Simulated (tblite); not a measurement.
C4H12BFSi.
Atom-mapped SMILES: `[BH2:1][C@@H:2]([CH3:3])[CH2:4][C@H:5]([F:6])[SiH3:7]` (hydrogens: H8, H9 on B1; H10 on C2; H11, H12, H13 on C3; H14, H15 on C4; H16 on C5; H17, H18, H19 on Si7)

Computed with GFN2-xTB (tblite), gas phase: L-BFGS steps from a force-field or distance-geometry start until the largest atomic force falls under 0.01 eV/Å.

Step 8: E = -608.3744 eV
```
atom  x, y, z in Å  |  force x, y, z in eV/Å
B1     -1.1130    1.6555   -0.0017   -0.117   0.014  -0.012
C2     -1.2520    0.0894    0.3037   -0.199   0.060  -0.048
C3     -2.4113   -0.5929   -0.4527   -0.056  -0.021  -0.031
C4      0.0630   -0.5553   -0.1518   -0.107  -0.008   0.037
C5      1.2082    0.1839    0.5007   -0.017   0.014   0.015
F6      1.0859    1.5260    0.1095   -0.024   0.022  -0.035
Si7     2.9467   -0.4822    0.0720    0.153  -0.045   0.036
H8     -1.1786    2.4596    0.8509   -0.010  -0.103  -0.084
H9     -1.1746    1.9886   -1.1258    0.075   0.034   0.110
H10    -1.3620   -0.1143    1.3759   -0.026  -0.039  -0.063
H11    -2.0712   -1.5376   -0.8798   -0.098   0.027   0.040
H12    -3.2534   -0.8138    0.2024    0.072   0.136  -0.009
H13    -2.7704    0.0340   -1.2681    0.019  -0.064   0.053
H14     0.1011   -1.6082    0.1304    0.051  -0.073  -0.020
H15     0.1273   -0.4733   -1.2391    0.144  -0.032   0.034
H16     1.0373    0.2051    1.5834    0.078   0.015   0.055
H17     3.1799   -1.6096    0.9850    0.016   0.067  -0.069
H18     3.8824    0.6168    0.3100    0.009  -0.088  -0.060
H19     2.9448   -0.9623   -1.3123    0.036   0.082   0.053
```

Step 9: E = -608.3807 eV
```
atom  x, y, z in Å  |  force x, y, z in eV/Å
B1     -1.1154    1.6552    0.0002   -0.094  -0.047  -0.033
C2     -1.2529    0.0874    0.3023   -0.184   0.059  -0.084
C3     -2.4156   -0.5914   -0.4557    0.002  -0.010   0.013
C4      0.0665   -0.5583   -0.1518   -0.164   0.061   0.081
C5      1.2099    0.1835    0.5057    0.001  -0.023  -0.042
F6      1.0852    1.5222    0.1052   -0.014   0.042  -0.001
Si7     2.9503   -0.4823    0.0741    0.087  -0.022  -0.002
H8     -1.1832    2.4594    0.8482   -0.011  -0.071  -0.013
H9     -1.1712    1.9926   -1.1205    0.062   0.032   0.047
H10    -1.3683   -0.1165    1.3755    0.002  -0.042  -0.120
H11    -2.0832   -1.5392   -0.8771   -0.048  -0.024   0.010
H12    -3.2542   -0.8064    0.2016   -0.001   0.120   0.047
H13    -2.7800    0.0277   -1.2733    0.053  -0.008   0.037
H14     0.1016   -1.6106    0.1318    0.056  -0.074  -0.040
H15     0.1376   -0.4717   -1.2408    0.119  -0.052   0.122
H16     1.0462    0.2089    1.5903    0.037   0.014   0.008
H17     3.1813   -1.6088    0.9836    0.029   0.026  -0.036
H18     3.8871    0.6138    0.3050    0.036  -0.050  -0.040
H19     2.9484   -0.9562   -1.3119    0.031   0.070   0.045
```

Step 10: E = -608.3859 eV
```
atom  x, y, z in Å  |  force x, y, z in eV/Å
B1     -1.1187    1.6543    0.0013   -0.074  -0.079  -0.042
C2     -1.2568    0.0868    0.2996   -0.098   0.021  -0.085
C3     -2.4197   -0.5906   -0.4583    0.021  -0.007   0.036
C4      0.0666   -0.5601   -0.1501   -0.133   0.081   0.091
C5      1.2112    0.1828    0.5094    0.003  -0.035  -0.063
F6      1.0846    1.5196    0.1016    0.001   0.034   0.030
Si7     2.9551   -0.4828    0.0757   -0.015   0.015  -0.027
H8     -1.1876    2.4581    0.8459   -0.013  -0.038   0.053
H9     -1.1673    1.9966   -1.1153    0.049   0.035  -0.028
H10    -1.3737   -0.1194    1.3727    0.005  -0.037  -0.130
H11    -2.0946   -1.5412   -0.8746   -0.008  -0.066  -0.006
H12    -3.2551   -0.7978    0.2019   -0.070   0.097   0.091
H13    -2.7874    0.0221   -1.2772    0.067   0.045   0.001
H14     0.1031   -1.6138    0.1322    0.039  -0.036  -0.046
H15     0.1485   -0.4711   -1.2395    0.078  -0.062   0.165
H16     1.0545    0.2126    1.5961    0.009   0.012  -0.040
H17     3.1832   -1.6078    0.9819    0.043  -0.023   0.003
H18     3.8922    0.6105    0.3001    0.068  -0.007  -0.018
H19     2.9521   -0.9496   -1.3110    0.028   0.050   0.017
```

Step 11: E = -608.3902 eV
```
atom  x, y, z in Å  |  force x, y, z in eV/Å
B1     -1.1227    1.6527    0.0016   -0.053  -0.062  -0.041
C2     -1.2619    0.0868    0.2961    0.004  -0.027  -0.060
C3     -2.4234   -0.5903   -0.4600    0.000  -0.016   0.034
C4      0.0645   -0.5607   -0.1469   -0.046   0.052   0.069
C5      1.2121    0.1818    0.5116   -0.005  -0.021  -0.050
F6      1.0841    1.5180    0.0992    0.015   0.015   0.049
Si7     2.9590   -0.4830    0.0767   -0.090   0.045  -0.028
H8     -1.1916    2.4560    0.8448   -0.016  -0.022   0.092
H9     -1.1631    2.0006   -1.1114    0.036   0.035  -0.086
H10    -1.3781   -0.1224    1.3678   -0.008  -0.027  -0.097
H11    -2.1043   -1.5440   -0.8725    0.010  -0.080  -0.004
H12    -3.2569   -0.7886    0.2036   -0.105   0.074   0.100
H13    -2.7922    0.0181   -1.2803    0.069   0.073  -0.029
H14     0.1049   -1.6168    0.1316    0.008   0.012  -0.034
H15     0.1592   -0.4718   -1.2353    0.030  -0.057   0.149
H16     1.0617    0.2158    1.5999   -0.010   0.008  -0.069
H17     3.1855   -1.6074    0.9805    0.051  -0.053   0.027
H18     3.8976    0.6076    0.2956    0.085   0.024   0.000
H19     2.9557   -0.9432   -1.3099    0.025   0.027  -0.022
```

Problem. Estimate the geometry and energy of step 12. (The exact step hangs on the optimiser's Hessian estimate; all steps are aligned on step 11, rigid shifts and turns removed.)

Solution. E = -608.3939 eV, largest force 0.133 eV/Å
```
atom  x, y, z in Å  |  force x, y, z in eV/Å
B1     -1.1277    1.6506    0.0010   -0.029  -0.010  -0.036
C2     -1.2664    0.0863    0.2920    0.074  -0.059  -0.023
C3     -2.4270   -0.5906   -0.4611   -0.037  -0.027   0.015
C4      0.0619   -0.5607   -0.1429    0.049  -0.001   0.028
C5      1.2124    0.1808    0.5126   -0.011   0.009  -0.017
F6      1.0840    1.5171    0.0982    0.025   0.003   0.054
Si7     2.9610   -0.4824    0.0771   -0.103   0.052  -0.011
H8     -1.1953    2.4532    0.8453   -0.021  -0.028   0.097
H9     -1.1586    2.0046   -1.1096    0.022   0.026  -0.108
H10    -1.3820   -0.1256    1.3617   -0.023  -0.016  -0.039
H11    -2.1125   -1.5477   -0.8706    0.003  -0.067   0.014
H12    -3.2601   -0.7790    0.2070   -0.099   0.054   0.070
H13    -2.7945    0.0161   -1.2831    0.067   0.071  -0.038
H14     0.1067   -1.6190    0.1303   -0.021   0.043  -0.005
H15     0.1689   -0.4737   -1.2290   -0.014  -0.042   0.082
H16     1.0677    0.2187    1.6017   -0.024   0.003  -0.068
H17     3.1885   -1.6078    0.9796    0.048  -0.051   0.026
H18     3.9038    0.6053    0.2917    0.076   0.030   0.011
H19     2.9592   -0.9371   -1.3095    0.019   0.009  -0.053
```

The energy changes by -0.0037 eV. The first-order estimate −F·Δx gives -0.0052 eV and the mean of the old and new forces, exact on a quadratic surface, -0.0037 eV. The step makes an angle of 62° with the force vector and moves no atom by more than 0.012 Å.

What follows is the cost of the whole relaxation. Time: 0.71 s. Hardware: Arm Neoverse V2, one thread, no GPU, shared host with 32 logical CPUs at a one-minute load of 18.
